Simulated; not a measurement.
A nucleus of charge 98.25 with 96 electrons, 96 electrons, occupied as [Rn] 5f10.

Calculated with a radial shooting solver on a logarithmic mesh with Libxc functionals: scalar-relativistic Kohn-Sham, LDA (Slater exchange, Perdew-Wang correlation), spin-polarised, spherical densities, finite nucleus; open shells are filled with parallel spins first (spin-orbit coupling, left out, can overturn this in heavy ions); Fermi nuclear charge, rms radius 5.84 fm (estimated from 0.836 A^(1/3) + 0.57 fm).

Energy parts (eV):
part                       energy
total                  -901105.32
kinetic                1090270.98
electron-nucleus      -2308097.05
Hartree                 330767.53
exchange-correlation    -14046.78

Orbitals (lengths in bohr, moments of r in powers of bohr; <r^-3> diverges for s and p1/2):
| orbital | occ. | eigenvalue (eV) | <r^4> | <r^-3> | <1/r> |
|---|---|---|---|---|---|
| 1s down | 1 | -136274.4 | 1.372e-07 | - | 138.6 |
| 1s up | 1 | -136274.4 | 1.372e-07 | - | 138.6 |
| 2s up | 1 | -26161.24 | 0.00001815 | - | 32.72 |
| 2s down | 1 | -26161.21 | 0.00001815 | - | 32.72 |
| 2p up | 3 | -21214.45 | 0.00001773 | 63110 | 26.29 |
| 2p down | 3 | -21214.42 | 0.00001773 | 63110 | 26.29 |
| 3s up | 1 | -6755.262 | 0.0006385 | - | 11.98 |
| 3s down | 1 | -6754.751 | 0.0006385 | - | 11.98 |
| 3p up | 3 | -5402.695 | 0.0008024 | 15710 | 10.20 |
| 3p down | 3 | -5402.161 | 0.0008023 | 15710 | 10.20 |
| 3d up | 5 | -4342.257 | 0.0006253 | 1638 | 9.384 |
| 3d down | 5 | -4341.822 | 0.0006252 | 1638 | 9.384 |
| 4s up | 1 | -1797.211 | 0.01248 | - | 5.253 |
| 4s down | 1 | -1796.835 | 0.01248 | - | 5.253 |
| 4p up | 3 | -1356.394 | 0.01795 | 4278 | 4.536 |
| 4p down | 3 | -1356.044 | 0.01794 | 4278 | 4.536 |
| 4d up | 5 | -953.0024 | 0.02211 | 411.8 | 4.094 |
| 4d down | 5 | -952.6165 | 0.02209 | 411.8 | 4.095 |
| 4f up | 7 | -540.2315 | 0.02295 | 94.52 | 3.757 |
| 4f down | 7 | -539.6955 | 0.02290 | 94.53 | 3.757 |
| 5s up | 1 | -424.5722 | 0.2064 | - | 2.424 |
| 5s down | 1 | -422.9670 | 0.2055 | - | 2.428 |
| 5p up | 3 | -283.6591 | 0.3487 | 1093 | 2.066 |
| 5p down | 3 | -281.6814 | 0.3471 | 1097 | 2.070 |
| 5d up | 5 | -146.8386 | 0.6803 | 87.70 | 1.731 |
| 5d down | 5 | -144.5829 | 0.6792 | 88.10 | 1.734 |
| 6s up | 1 | -75.6194 | 4.963 | - | 1.029 |
| 6s down | 1 | -73.6436 | 5.095 | - | 1.023 |
| 6p up | 3 | -42.6892 | 13.03 | 167.9 | 0.7977 |
| 6p down | 3 | -41.2695 | 13.70 | 162.3 | 0.7876 |
| 5f up | 7 | -23.1893 | 5.561 | 10.15 | 1.166 |
| 5f down | 3 | -21.0621 | 6.381 | 9.949 | 1.152 |

The highest occupied level is 5f down at -21.062 eV. Summed over all electrons, <r^2> = 52.50 bohr^2, which gives a Langevin (diamagnetic) susceptibility term of -41.6 x 10^-6 cm^3/mol. The spin density at the nucleus is -13.50 e/bohr^3 (1s 0.01, 2s -3.24, 3s -13.76, 4s 9.83, 5s -50.11, 6s 43.77). The electron density at the nucleus is 1.17e+07 e/bohr^3 (large components only). The density falls to 0.001 e/bohr^3 at r = 3.50 bohr.

Cost: the calculation behind this took 0.33 s of wall time on one thread (processor not recorded).
